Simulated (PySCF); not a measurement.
Species: Cu(AsMe3)(SH), C3H10AsCuS (singlet state).
Structure used (PBE0-D3(BJ)/def2-SVP), in Å, numbered top down from 1:
```
atom  x, y, z in Å
Cu1    0.0958   -0.0073   -2.3264
As2    0.0613    0.0149   -0.0372
C3    -1.2927    1.1100    0.8236
C4    -0.2001   -1.6830    0.8699
C5     1.6770    0.6581    0.8279
H6    -1.2208    1.0302    1.9180
H7    -2.2874    0.7784    0.4962
H8    -1.1589    2.1576    0.5198
H9    -1.1748   -2.1018    0.5827
H10    0.5841   -2.3846    0.5544
H11   -0.1614   -1.5537    1.9613
H12    2.5235    0.0249    0.5276
H13    1.8789    1.6866    0.4975
H14    1.5701    0.6354    1.9221
S15    0.1768    0.0100   -4.4795
H16   -1.1056   -0.4096   -4.5914
```

Method used: PySCF 2.14.0, delta-SCF UKS SCAN, pcX-2 on the ionised atom (unc-x2c-TZVPall on a metal), pcseg-1 elsewhere, spin-free X2C. Binding energies are ΔSCF values: E(core-ionised, relaxed orbitals) − E(ground state) at a fixed geometry, referred to the vacuum level.

One binding energy is withheld.

```csv
atom(s),bonded to,level,binding energy (eV)
C3/C4/C5,3 H and As,C 1s,290.99
S15,H and Cu,S 1s,2474.87
Cu1,S and As,Cu 2p3/2,?
```

**Question.** What is the Cu 2p3/2 binding energy of Cu1?

**Answer.** 937.46 eV (copper bonded to As and S), with 2p1/2 at 958.12 eV.

**Question.** Which photon energy gives electrons from S 1s of S15 a kinetic energy of 100 eV, and what is their de Broglie wavelength?

**Answer.** hν = 2474.87 + 100 = 2574.87 eV, recoil neglected; λ = 12.264 Å/√(E/eV) = 1.23 Å.

Topologically equivalent atoms share the value of their first member; where this conformer doesn't relate them by symmetry, their own values could differ. Not every level is listed. The 2p values add to the ΔSCF energy of one spin-free hole a correction within the shell (spin–orbit coupling, ligand field). 2p1/2 minus 2p3/2 (ligand field included): Cu 20.66 eV. Satellites of the metal's 2p lines aren't described. No level of arsenic is listed. Isolated species at its PBE0-D3(BJ)/def2-SVP geometry, gas phase. Metal 2p energies of this one-determinant scheme are less reliable than its 1s energies.

Cost: the PySCF run behind this (16 atoms in its input) took 2.1 min (wall time) on one thread of AMD EPYC, with a peak memory of 0.85 GiB. The host was shared with other jobs, which can slow a run.
